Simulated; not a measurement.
Problem. These are the eigenvalues of the occupied orbitals of an atom or ion with whole-number occupations (eV). All-electron calculation, Dirac Kohn-Sham, PW91, spin-unpolarised, spherical densities, point nucleus. Program: a radial shooting solver on a logarithmic mesh with Libxc functionals.

| orbital | eigenvalue |
|---|---|
| 1s1/2 | -224877.5 |
| 2s1/2 | -47050.59 |
| 2p1/2 | -45559.87 |
| 2p3/2 | -30595.94 |
| 3s1/2 | -12757.74 |
| 3p1/2 | -12119.85 |
| 3p3/2 | -8460.089 |
| 3d3/2 | -7627.839 |
| 3d5/2 | -7058.846 |
| 4s1/2 | -3754.680 |
| 4p1/2 | -3456.202 |
| 4p3/2 | -2394.302 |
| 4d3/2 | -1984.302 |
| 4d5/2 | -1826.699 |
| 4f5/2 | -1291.119 |
| 4f7/2 | -1243.960 |
| 5s1/2 | -1038.804 |
| 5p1/2 | -905.6148 |
| 5p3/2 | -589.4528 |
| 5d3/2 | -411.8436 |
| 5d5/2 | -369.7897 |
| 6s1/2 | -222.7686 |
| 6p1/2 | -171.9164 |
| 5f5/2 | -156.6033 |
| 5f7/2 | -146.8313 |
| 6p3/2 | -96.3211 |
| 6d3/2 | -39.0000 |
| 6d5/2 | -32.0720 |
| 7s1/2 | -27.8357 |
| 7p1/2 | -14.7898 |
| 7p3/2 | -5.5164 |

Which element is it, and in what charge state? The configuration may be excited. Open shells, if any, fill j = l - 1/2 first.

Solution. Z = 118, oganesson, charge 0: Og in [Rn] 5f14 6d10 7s2 7p6. The list shows which subshells hold electrons but not how many an open one holds; the 1s level, -8264.1 hartree, gives Z - s = 128.6 by -(Z - s)^2/2, which with screening and relativity narrows Z to a few neighbours, and the depths of the outer levels then fix element, charge and occupations together.

The calculation behind this needed 0.38 s of wall time on one thread (processor not recorded).
